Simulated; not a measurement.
RuCp(ring): PBE0-D4/def2-SVP single points on relaxed structures, gas phase. Core potentials for Ru, no spin–orbit coupling. Binding counts from free atoms in the multiplicity of their measured ground term, without zero-point energy. Singlets are spin-restricted. Names give formal oxidation states. The structures are stationary points that may keep the symmetry of their start. Remarks come from the PBE and PBE0 runs and from stability tests at other levels; not every state was tested.

| species | atoms | state | geometry | HOMO (eV) | LUMO (eV) | gap (eV) | binding per atom (eV) | point group (within 0.1 Å) | remarks |
| --- | --- | --- | --- | --- | --- | --- | --- | --- | --- |
| RuCp2 (C10H10Ru) | 21 | singlet | PBE-D4/def2-SVP | -5.94 | 0.50 | 6.43 | 5.09 | D5 | – |
| RuCp(C5H4SiH3) (C10H12RuSi) | 24 | singlet | r2SCAN-D4/def2-SVP | -6.14 | 0.24 | 6.38 | 4.83 | – | – |
| RuCp(cyclohexadienyl) (C11H12Ru) | 24 | singlet | PBE-D4/def2-SVP | -5.59 | 0.37 | 5.95 | 4.97 | – | no other spin run |

The gap (eV) runs from 5.95 (RuCp(cyclohexadienyl)) to 6.43 (RuCp2).

Timing: 9 of the runs behind this (inputs of 21 to 24 atoms) needed 3.2 to 53 s of wall time each (median 8 s), on 2 to 4 threads of AMD EPYC 7R13 or Intel Xeon Platinum 8488C, plus one NVIDIA H100 GPU for 6 of the runs. The hosts and some GPUs were shared, so the times are rough. The program was a development build.
